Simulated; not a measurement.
**Molecular dynamics of BClH$_{4}$O$_{2}$**

Input file:

```yaml
crystal:
  periodic: [false, false, false]
  atoms:
    - { symbol: B, position_ang: [-0.022637, 0.219548, 0.206877] }
    - { symbol: H, position_ang: [-0.238153, -0.323703, 1.462369] }
    - { symbol: Cl, position_ang: [1.510002, -0.559943, -0.396173] }
    - { symbol: O, position_ang: [-1.146219, 0.199429, -0.570516] }
    - { symbol: H, position_ang: [-1.172625, -0.559529, -1.158723] }
    - { symbol: O, position_ang: [0.226847, 1.61953, 0.803065] }
    - { symbol: H, position_ang: [1.171278, 1.823427, 0.757431] }
    - { symbol: H, position_ang: [0.010007, 0.69874, 1.58757] }
basis:
  gaussian: { orbitals: def2-SVP }
hamiltonian:
  xc: pbe0
md:
  timestep: 0.5
  n_steps: 200
  ensemble: nve
  temperature: 300.0
  initial_velocities: maxwell_boltzmann
  seed: 11014
```

Launched with:

```bash
$ dft run input.yaml --threads 1 --pin off --max-ram 2048MiB --backend cpu --events-out ev --progress --plain --runs-dir out
```

It starts at the highest image of a converged band. Of that band: Neighbouring images differ by up to 1.5 eV, so the band resolves the path poorly. A vibrational analysis at the climbing image gives one clearly imaginary mode, 1377i cm⁻¹: a first-order saddle point.

Output, in part (one step line in 4, the closing report, with atoms numbered from 0):

```
md step     0: t =     0.00 fs  T =   300.0 K  F+E_penalty+E_count = -17342.62028448 eV  E_kin = 0.232668 eV  conserved = -17342.38761648 eV  (25 SCF iters)
md step     4: t =     2.00 fs  T =   210.3 K  F+E_penalty+E_count = -17342.54908061 eV  E_kin = 0.163062 eV  conserved = -17342.38601889 eV  (31 SCF iters)
md step     8: t =     4.00 fs  T =   196.4 K  F+E_penalty+E_count = -17342.53934219 eV  E_kin = 0.152337 eV  conserved = -17342.38700492 eV  (32 SCF iters)
md step    12: t =     6.00 fs  T =   105.2 K  F+E_penalty+E_count = -17342.46761489 eV  E_kin = 0.081606 eV  conserved = -17342.38600847 eV  (31 SCF iters)
md step    16: t =     8.00 fs  T =   126.2 K  F+E_penalty+E_count = -17342.48483340 eV  E_kin = 0.097865 eV  conserved = -17342.38696880 eV  (26 SCF iters)
md step    20: t =    10.00 fs  T =   138.5 K  F+E_penalty+E_count = -17342.49362445 eV  E_kin = 0.107404 eV  conserved = -17342.38622041 eV  (30 SCF iters)
md step    24: t =    12.00 fs  T =   215.9 K  F+E_penalty+E_count = -17342.55371774 eV  E_kin = 0.167477 eV  conserved = -17342.38624029 eV  (31 SCF iters)
md step    28: t =    14.00 fs  T =   362.0 K  F+E_penalty+E_count = -17342.66771691 eV  E_kin = 0.280759 eV  conserved = -17342.38695822 eV  (30 SCF iters)
md step    32: t =    16.00 fs  T =   497.4 K  F+E_penalty+E_count = -17342.77200889 eV  E_kin = 0.385779 eV  conserved = -17342.38622973 eV  (30 SCF iters)
md step    36: t =    18.00 fs  T =   722.2 K  F+E_penalty+E_count = -17342.94721119 eV  E_kin = 0.560114 eV  conserved = -17342.38709721 eV  (30 SCF iters)
md step    40: t =    20.00 fs  T =   880.9 K  F+E_penalty+E_count = -17343.06999080 eV  E_kin = 0.683221 eV  conserved = -17342.38677018 eV  (31 SCF iters)
md step    44: t =    22.00 fs  T =  1041.3 K  F+E_penalty+E_count = -17343.19502047 eV  E_kin = 0.807596 eV  conserved = -17342.38742465 eV  (30 SCF iters)
md step    48: t =    24.00 fs  T =  1125.2 K  F+E_penalty+E_count = -17343.25886161 eV  E_kin = 0.872643 eV  conserved = -17342.38621883 eV  (30 SCF iters)
md step    52: t =    26.00 fs  T =  1286.9 K  F+E_penalty+E_count = -17343.38629137 eV  E_kin = 0.998033 eV  conserved = -17342.38825809 eV  (27 SCF iters)
md step    56: t =    28.00 fs  T =  1186.7 K  F+E_penalty+E_count = -17343.30645527 eV  E_kin = 0.920364 eV  conserved = -17342.38609135 eV  (30 SCF iters)
md step    60: t =    30.00 fs  T =  1143.8 K  F+E_penalty+E_count = -17343.27435498 eV  E_kin = 0.887051 eV  conserved = -17342.38730369 eV  (31 SCF iters)
md step    64: t =    32.00 fs  T =  1006.7 K  F+E_penalty+E_count = -17343.16736251 eV  E_kin = 0.780776 eV  conserved = -17342.38658642 eV  (30 SCF iters)
md step    68: t =    34.00 fs  T =   920.9 K  F+E_penalty+E_count = -17343.10166827 eV  E_kin = 0.714217 eV  conserved = -17342.38745157 eV  (30 SCF iters)
md step    72: t =    36.00 fs  T =   782.1 K  F+E_penalty+E_count = -17342.99245088 eV  E_kin = 0.606568 eV  conserved = -17342.38588281 eV  (29 SCF iters)
md step    76: t =    38.00 fs  T =   779.7 K  F+E_penalty+E_count = -17342.99193304 eV  E_kin = 0.604728 eV  conserved = -17342.38720535 eV  (29 SCF iters)
md step    80: t =    40.00 fs  T =   729.5 K  F+E_penalty+E_count = -17342.95246015 eV  E_kin = 0.565764 eV  conserved = -17342.38669566 eV  (29 SCF iters)
md step    84: t =    42.00 fs  T =   742.1 K  F+E_penalty+E_count = -17342.96215309 eV  E_kin = 0.575544 eV  conserved = -17342.38660901 eV  (29 SCF iters)
md step    88: t =    44.00 fs  T =   799.6 K  F+E_penalty+E_count = -17343.00693009 eV  E_kin = 0.620135 eV  conserved = -17342.38679511 eV  (26 SCF iters)
md step    92: t =    46.00 fs  T =   832.1 K  F+E_penalty+E_count = -17343.03228351 eV  E_kin = 0.645338 eV  conserved = -17342.38694580 eV  (30 SCF iters)
md step    96: t =    48.00 fs  T =   876.9 K  F+E_penalty+E_count = -17343.06691098 eV  E_kin = 0.680120 eV  conserved = -17342.38679120 eV  (30 SCF iters)
md step   100: t =    50.00 fs  T =   955.5 K  F+E_penalty+E_count = -17343.12772331 eV  E_kin = 0.741010 eV  conserved = -17342.38671328 eV  (29 SCF iters)
md step   104: t =    52.00 fs  T =  1021.1 K  F+E_penalty+E_count = -17343.17965120 eV  E_kin = 0.791940 eV  conserved = -17342.38771116 eV  (30 SCF iters)
md step   108: t =    54.00 fs  T =   969.5 K  F+E_penalty+E_count = -17343.13830548 eV  E_kin = 0.751905 eV  conserved = -17342.38640011 eV  (30 SCF iters)
md step   112: t =    56.00 fs  T =  1035.4 K  F+E_penalty+E_count = -17343.19047864 eV  E_kin = 0.803000 eV  conserved = -17342.38747913 eV  (29 SCF iters)
md step   116: t =    58.00 fs  T =  1005.1 K  F+E_penalty+E_count = -17343.16571474 eV  E_kin = 0.779483 eV  conserved = -17342.38623139 eV  (30 SCF iters)
md step   120: t =    60.00 fs  T =  1075.4 K  F+E_penalty+E_count = -17343.22193698 eV  E_kin = 0.834070 eV  conserved = -17342.38786736 eV  (30 SCF iters)
md step   124: t =    62.00 fs  T =  1017.0 K  F+E_penalty+E_count = -17343.17510285 eV  E_kin = 0.788748 eV  conserved = -17342.38635442 eV  (26 SCF iters)
md step   128: t =    64.00 fs  T =   978.0 K  F+E_penalty+E_count = -17343.14618657 eV  E_kin = 0.758470 eV  conserved = -17342.38771617 eV  (30 SCF iters)
md step   132: t =    66.00 fs  T =   797.7 K  F+E_penalty+E_count = -17343.00466897 eV  E_kin = 0.618691 eV  conserved = -17342.38597828 eV  (30 SCF iters)
md step   136: t =    68.00 fs  T =   815.4 K  F+E_penalty+E_count = -17343.02002416 eV  E_kin = 0.632385 eV  conserved = -17342.38763880 eV  (30 SCF iters)
md step   140: t =    70.00 fs  T =   736.1 K  F+E_penalty+E_count = -17342.95694144 eV  E_kin = 0.570881 eV  conserved = -17342.38606072 eV  (30 SCF iters)
md step   144: t =    72.00 fs  T =   734.6 K  F+E_penalty+E_count = -17342.95696280 eV  E_kin = 0.569702 eV  conserved = -17342.38726035 eV  (30 SCF iters)
md step   148: t =    74.00 fs  T =   700.4 K  F+E_penalty+E_count = -17342.92991037 eV  E_kin = 0.543236 eV  conserved = -17342.38667455 eV  (30 SCF iters)
md step   152: t =    76.00 fs  T =   706.8 K  F+E_penalty+E_count = -17342.93535113 eV  E_kin = 0.548157 eV  conserved = -17342.38719416 eV  (30 SCF iters)
md step   156: t =    78.00 fs  T =   640.3 K  F+E_penalty+E_count = -17342.88284147 eV  E_kin = 0.496586 eV  conserved = -17342.38625504 eV  (30 SCF iters)
md step   160: t =    80.00 fs  T =   705.1 K  F+E_penalty+E_count = -17342.93386118 eV  E_kin = 0.546811 eV  conserved = -17342.38705065 eV  (26 SCF iters)
md step   164: t =    82.00 fs  T =   807.1 K  F+E_penalty+E_count = -17343.01285604 eV  E_kin = 0.625919 eV  conserved = -17342.38693741 eV  (30 SCF iters)
md step   168: t =    84.00 fs  T =   906.7 K  F+E_penalty+E_count = -17343.08940462 eV  E_kin = 0.703191 eV  conserved = -17342.38621357 eV  (30 SCF iters)
md step   172: t =    86.00 fs  T =  1109.4 K  F+E_penalty+E_count = -17343.24825869 eV  E_kin = 0.860431 eV  conserved = -17342.38782793 eV  (30 SCF iters)
md step   176: t =    88.00 fs  T =  1190.4 K  F+E_penalty+E_count = -17343.31082554 eV  E_kin = 0.923233 eV  conserved = -17342.38759283 eV  (30 SCF iters)
md step   180: t =    90.00 fs  T =  1125.3 K  F+E_penalty+E_count = -17343.26027401 eV  E_kin = 0.872725 eV  conserved = -17342.38754888 eV  (30 SCF iters)
md step   184: t =    92.00 fs  T =   921.5 K  F+E_penalty+E_count = -17343.10097142 eV  E_kin = 0.714715 eV  conserved = -17342.38625603 eV  (30 SCF iters)
md step   188: t =    94.00 fs  T =   810.7 K  F+E_penalty+E_count = -17343.01710411 eV  E_kin = 0.628733 eV  conserved = -17342.38837116 eV  (30 SCF iters)
md step   192: t =    96.00 fs  T =   528.7 K  F+E_penalty+E_count = -17342.79562161 eV  E_kin = 0.410076 eV  conserved = -17342.38554528 eV  (30 SCF iters)
md step   196: t =    98.00 fs  T =   549.2 K  F+E_penalty+E_count = -17342.81293965 eV  E_kin = 0.425916 eV  conserved = -17342.38702354 eV  (26 SCF iters)
md step   200: t =   100.00 fs  T =   643.8 K  F+E_penalty+E_count = -17342.88569651 eV  E_kin = 0.499325 eV  conserved = -17342.38637123 eV  (26 SCF iters)
Total energy: -17342.88571770 eV, -637.3392946954 hartree
Atom 0 at    -0.302981    -0.794742    -0.125309 Å, force     0.747491     0.719224     1.370653 eV/Å
Atom 1 at    -0.383053    -1.635877     0.725565 Å, force    -0.983985    -0.052800    -0.125993 eV/Å
Atom 2 at     1.471041    -0.563964    -0.390629 Å, force    -0.545314     0.083592    -0.709784 eV/Å
Atom 3 at    -1.238915     0.086814    -0.599331 Å, force     1.262447    -1.696466    -0.254264 eV/Å
Atom 4 at    -0.855802     0.266743    -1.470263 Å, force    -0.378300     0.953047    -0.268216 eV/Å
Atom 5 at     0.573194     2.369497     1.168771 Å, force    -2.155859    -1.038721    -1.202179 eV/Å
Atom 6 at     1.412081     2.055163     0.856495 Å, force     0.839318    -0.246339    -0.206134 eV/Å
Atom 7 at    -0.052019     1.855720     0.557146 Å, force     1.214202     1.278463     1.395916 eV/Å
Dipole moment:    -0.019331    -0.342137    -0.607664 e Å
```

The run went to its last step. The conserved energy stayed within 0.28 meV per atom of its start (net change 0.16 meV per atom), so the integration is sound. The kinetic energy rose, since the run started high on the potential surface and went downhill. It ends in pieces (BClH2O + H2O), so much of that is their flight and rotation, not heat. A run of 0.1 ps of so small a system gives no equilibrium averages. The orbitals stay closed-shell, which can raise the energy where a bond breaks towards radicals; this wasn't checked here.

Between its relaxed ends the band would form H2–H8 and break B1–H2, O6–H8. These pairs go: H2–H8 1.06 → 3.51 Å, B1–H2 1.38 → 1.20 Å, O6–H8 1.23 → 1.01 Å. In the last frame they stand as before the step (other bonds may differ from the relaxed reactants and products). Also parted: B1–O6 1.54 → 3.53 Å. It ends as BClH2O + H2O. Pairs count as bonded within 1.25 times the sum of covalent radii (0.12 Å more for H–H).

Last frame:

```xyz
8
Properties=species:S:1:pos:R:3
B -0.303 -0.795 -0.125
H -0.383 -1.636 0.726
Cl 1.471 -0.564 -0.391
O -1.239 0.087 -0.599
H -0.856 0.267 -1.470
O 0.573 2.369 1.169
H 1.412 2.055 0.857
H -0.052 1.856 0.557
```

Time of the run: 9.1 min on 1 thread of Arm Neoverse V1, with other jobs on the host, peak memory 0.14 GiB.
